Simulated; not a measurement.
Values are calculated unless marked as measured or tabulated.
All-electron atom: Np64+ in [Ar] 3d10 4s1.

Code: a radial shooting solver on a logarithmic mesh with Libxc functionals. Model: scalar-relativistic Kohn-Sham, LDA (Slater exchange, VWN5 correlation), spin-polarised, spherical densities, finite nucleus; open shells are filled with parallel spins first (spin-orbit coupling, left out, can overturn this in heavy ions); Fermi nuclear charge, rms radius 5.7436 fm.

Energy parts (hartree):
total: -25110.3629
kinetic: 30177.4183
electron-nucleus: -58771.0306
Hartree: 3791.6727
exchange-correlation: -308.4233

Orbitals (lengths in bohr, moments of r in powers of bohr; <r^-3> diverges for s and p1/2; r(max) is where P^2 peaks):
orbital  occ.  eigenvalue (hartree)      <r>  <r^-3>    r(max)  <1/r>
1s up       1             -4521.415  0.01345       -  0.007979  124.9
1s down     1             -4521.332  0.01345       -  0.007979  124.9
2s up       1             -968.2131  0.05631       -   0.04749  29.52
2s down     1             -968.1643  0.05631       -   0.04749  29.52
2p up       3             -827.8286  0.05254   49990   0.04064  24.55
2p down     3             -827.7828  0.05254   49990   0.04064  24.54
3s up       1             -347.3585   0.1429       -    0.1332  11.10
3s down     1             -347.2836   0.1428       -    0.1332  11.10
3p up       3             -307.9434   0.1461   12810    0.1356  9.713
3p down     3             -307.8609   0.1461   12820    0.1356  9.716
3d up       5             -275.8886   0.1321    1423    0.1102  9.003
3d down     5             -275.8167   0.1320    1424    0.1102  9.005
4s up       1             -173.9129   0.2797       -    0.2784  5.512
4s down     0             -173.4306   0.2795       -    0.2781  5.520

The highest occupied level is 4s up at -4732.4 eV. Spin moment in Bohr magnetons: 1.

Cost: the calculation behind this took 0.15 s on one thread (processor not recorded).
